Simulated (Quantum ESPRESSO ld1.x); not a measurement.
ld1.x (Quantum ESPRESSO 7.5) input

```
 &input
    zed=95.0,
    iswitch=1,
    rel=2,
    dft='PZ',
    config='[Rn] 5f7',
    rel_dist='energy',
    verbosity='high',
    lsmall=.true.,
    prefix='ld1',
    max_out_wfc=37,
    file_charge='ld1.rho',
 /
```

Command: `OMP_NUM_THREADS=1 ld1.x < ld1.in > ld1.out`

It prints (banner and zero overlaps left out):

```
     Program LD1 v.7.5 starts

     --------------------------- All-electron run ----------------------------

     dirac relativistic calculation

     atomic number is 95.00
     dft =PZ   lsd =0 sic =0 latt =0  beta=0.20 tr2=1.0E-14
     Exchange-correlation= PZ
                           (   1   1   0   0   0   0   0)
     mesh =2145 r(mesh) =  99.29777 a.u. xmin = -8.00 dx = 0.00800
     1 Ry =  13.60569312 eV, c = 137.03599908

     n l j   nl                  e(Ry)          e(Ha)          e(eV)
     Spin orbit split results
     1 0 0.5 1S 1( 2.00)   -9206.292140416   -4603.146070208-125257.9856631
     2 0 0.5 2S 1( 2.00)   -1741.272218243    -870.636109121 -23691.2154450
     2 1 0.5 2P 1( 2.00)   -1680.640618402    -840.320309201 -22866.2805040
     2 1 1.5 2P 1( 4.00)   -1350.308301701    -675.154150851 -18371.8803744
     3 0 0.5 3S 1( 2.00)    -444.638606230    -222.319303115  -6049.6164270
     3 1 0.5 3P 1( 2.00)    -417.121603654    -208.560801827  -5675.2285343
     3 1 1.5 3P 1( 4.00)    -340.365444310    -170.182722155  -4630.9077850
     4 0 0.5 4S 1( 2.00)    -115.961391651     -57.980695825  -1577.7351089
     4 1 0.5 4P 1( 2.00)    -103.468121912     -51.734060956  -1407.7555148
     4 1 1.5 4P 1( 4.00)     -83.112551412     -41.556275706  -1130.8038692
     3 2 1.5 3D 1( 4.00)    -297.405587850    -148.702793925  -4046.4091613
     3 2 2.5 3D 1( 6.00)    -282.122912123    -141.061456062  -3838.4777653
     5 0 0.5 5S 1( 2.00)     -26.787145496     -13.393572748   -364.4576813
     5 1 0.5 5P 1( 2.00)     -21.813556784     -10.906778392   -296.7885595
     5 1 1.5 5P 1( 4.00)     -16.778666015      -8.389333007   -228.2853808
     4 2 1.5 4D 1( 4.00)     -63.409389874     -31.704694937   -862.7286997
     4 2 2.5 4D 1( 6.00)     -59.709173048     -29.854586524   -812.3846851
     6 0 0.5 6S 1( 2.00)      -4.721879294      -2.360939647    -64.2444406
     5 2 1.5 5D 1( 4.00)      -9.536725613      -4.768362807   -129.7537621
     5 2 2.5 5D 1( 6.00)      -8.789829965      -4.394914983   -119.5917291
     4 3 2.5 4F 1( 6.00)     -33.746345530     -16.873172765   -459.1424213
     4 3 3.5 4F 1( 8.00)     -32.755343050     -16.377671525   -445.6591457
     6 1 0.5 6P 1( 2.00)      -3.284927612      -1.642463806    -44.6937170
     6 1 1.5 6P 1( 4.00)      -2.498454531      -1.249227266    -33.9932056
     5 3 2.5 5F 1( 6.00)      -1.211206917      -0.605603458    -16.4793096
     5 3 3.5 5F 1( 1.00)      -1.125828392      -0.562914196    -15.3176756
     Averaged results
     1 0     1S 1( 2.00)   -9206.292140416   -4603.146070208-125257.9856631
     2 0     2S 1( 2.00)   -1741.272218243    -870.636109121 -23691.2154450
     2 1     2P 1( 6.00)   -1460.419073935    -730.209536967 -19870.0137509
     3 0     3S 1( 2.00)    -444.638606230    -222.319303115  -6049.6164270
     3 1     3P 1( 6.00)    -365.950830758    -182.975415379  -4979.0147014
     4 0     4S 1( 2.00)    -115.961391651     -57.980695825  -1577.7351089
     4 1     4P 1( 6.00)     -89.897741579     -44.948870789  -1223.1210844
     3 2     3D 1(10.00)    -288.235982414    -144.117991207  -3921.6503237
     5 0     5S 1( 2.00)     -26.787145496     -13.393572748   -364.4576813
     5 1     5P 1( 6.00)     -18.456962938      -9.228481469   -251.1197737
     4 2     4D 1(10.00)     -61.189259779     -30.594629889   -832.5222910
     6 0     6S 1( 2.00)      -4.721879294      -2.360939647    -64.2444406
     5 2     5D 1(10.00)      -9.088588225      -4.544294112   -123.6565423
     4 3     4F 1(14.00)     -33.180058398     -16.590029199   -451.4376924
     6 1     6P 1( 6.00)      -2.760612225      -1.380306112    -37.5600428
     5 3     5F 1( 7.00)      -1.162419188      -0.581209594    -15.8155188

     final scf error:  5.8E-15 reached in  33 iterations

     Etot =  -61010.500622 Ry,  -30505.250311 Ha, -830090.148744 eV

     Ekin =   76291.773802 Ry,   38145.886901 Ha, 1038002.462164 eV
     Encl = -158888.051535 Ry,  -79444.025767 Ha,-2161782.070090 eV
     Eh   =   22571.898578 Ry,   11285.949289 Ha,  307106.325252 eV
     Exc  =    -986.121468 Ry,    -493.060734 Ha,  -13416.866071 eV

     normalization and overlap integrals

     s(1S/1S) =  1.000000  <r> =   0.0130  <r2> =    0.0002  r(max) =   0.0076
     LC norm =  0.86233983 + SC norm =  0.13766017 =  1.00000000
     s(2S/2S) =  1.000000  <r> =   0.0537  <r2> =    0.0035  r(max) =   0.0459
     LC norm =  0.96735991 + SC norm =  0.03264009 =  1.00000000
     s(2P/2P) =  1.000000  <r> =   0.0433  <r2> =    0.0024  r(max) =   0.0333
     LC norm =  0.96723518 + SC norm =  0.03276482 =  1.00000000
     s(2P/2P) =  1.000000  <r> =   0.0540  <r2> =    0.0036  r(max) =   0.0420
     LC norm =  0.97268868 + SC norm =  0.02731132 =  1.00000000
     s(3S/3S) =  1.000000  <r> =   0.1402  <r2> =    0.0227  r(max) =   0.1308
     LC norm =  0.98875049 + SC norm =  0.01124951 =  1.00000000
     s(3P/3P) =  1.000000  <r> =   0.1314  <r2> =    0.0203  r(max) =   0.1208
     LC norm =  0.98879476 + SC norm =  0.01120524 =  1.00000000
     s(3P/3P) =  1.000000  <r> =   0.1506  <r2> =    0.0264  r(max) =   0.1395
     LC norm =  0.99040644 + SC norm =  0.00959356 =  1.00000000
     s(4S/4S) =  1.000000  <r> =   0.3038  <r2> =    0.1044  r(max) =   0.2912
     LC norm =  0.99586326 + SC norm =  0.00413674 =  1.00000000
     s(4P/4P) =  1.000000  <r> =   0.3016  <r2> =    0.1037  r(max) =   0.2865
     LC norm =  0.99596613 + SC norm =  0.00403387 =  1.00000000
     s(4P/4P) =  1.000000  <r> =   0.3391  <r2> =    0.1306  r(max) =   0.3205
     LC norm =  0.99659227 + SC norm =  0.00340773 =  1.00000000
     s(3D/3D) =  1.000000  <r> =   0.1296  <r2> =    0.0197  r(max) =   0.1071
     LC norm =  0.99050639 + SC norm =  0.00949361 =  1.00000000
     s(3D/3D) =  1.000000  <r> =   0.1351  <r2> =    0.0213  r(max) =   0.1115
     LC norm =  0.99089993 + SC norm =  0.00910007 =  1.00000000
     s(5S/5S) =  1.000000  <r> =   0.6262  <r2> =    0.4387  r(max) =   0.5982
     LC norm =  0.99862058 + SC norm =  0.00137942 =  1.00000000
     s(5P/5P) =  1.000000  <r> =   0.6490  <r2> =    0.4733  r(max) =   0.6127
     LC norm =  0.99872041 + SC norm =  0.00127959 =  1.00000000
     s(5P/5P) =  1.000000  <r> =   0.7295  <r2> =    0.5976  r(max) =   0.6853
     LC norm =  0.99894524 + SC norm =  0.00105476 =  1.00000000
     s(4D/4D) =  1.000000  <r> =   0.3343  <r2> =    0.1288  r(max) =   0.3079
     LC norm =  0.99680088 + SC norm =  0.00319912 =  1.00000000
     s(4D/4D) =  1.000000  <r> =   0.3454  <r2> =    0.1372  r(max) =   0.3179
     LC norm =  0.99694889 + SC norm =  0.00305111 =  1.00000000
     s(6S/6S) =  1.000000  <r> =   1.3889  <r2> =    2.1571  r(max) =   1.2689
     LC norm =  0.99967086 + SC norm =  0.00032914 =  1.00000000
     s(5D/5D) =  1.000000  <r> =   0.8098  <r2> =    0.7453  r(max) =   0.7365
     LC norm =  0.99914933 + SC norm =  0.00085067 =  1.00000000
     s(5D/5D) =  1.000000  <r> =   0.8382  <r2> =    0.7986  r(max) =   0.7604
     LC norm =  0.99919919 + SC norm =  0.00080081 =  1.00000000
     s(4F/4F) =  1.000000  <r> =   0.3314  <r2> =    0.1283  r(max) =   0.2688
     LC norm =  0.99728865 + SC norm =  0.00271135 =  1.00000000
     s(4F/4F) =  1.000000  <r> =   0.3368  <r2> =    0.1323  r(max) =   0.2731
     LC norm =  0.99734913 + SC norm =  0.00265087 =  1.00000000
     s(6P/6P) =  1.000000  <r> =   1.5548  <r2> =    2.7206  r(max) =   1.3856
     LC norm =  0.99973963 + SC norm =  0.00026037 =  1.00000000
     s(6P/6P) =  1.000000  <r> =   1.8094  <r2> =    3.6859  r(max) =   1.5874
     LC norm =  0.99980917 + SC norm =  0.00019083 =  1.00000000
     s(5F/5F) =  1.000000  <r> =   1.3138  <r2> =    2.1490  r(max) =   0.9513
     LC norm =  0.99963252 + SC norm =  0.00036748 =  1.00000000
     s(5F/5F) =  1.000000  <r> =   1.3612  <r2> =    2.3202  r(max) =   0.9745
     LC norm =  0.99965291 + SC norm =  0.00034709 =  1.00000000

     LC charge = 92.18797671 + SC charge =  0.81202329 = 93.00000000

     ------------------------ End of All-electron run ------------------------
```

Run on one thread of a shared host, so times are rough (Intel(R) Xeon(R) Processor @ 2.60GHz): 0.78 s of CPU time, 0.84 s wall, 33 iterations on 2145 mesh points.
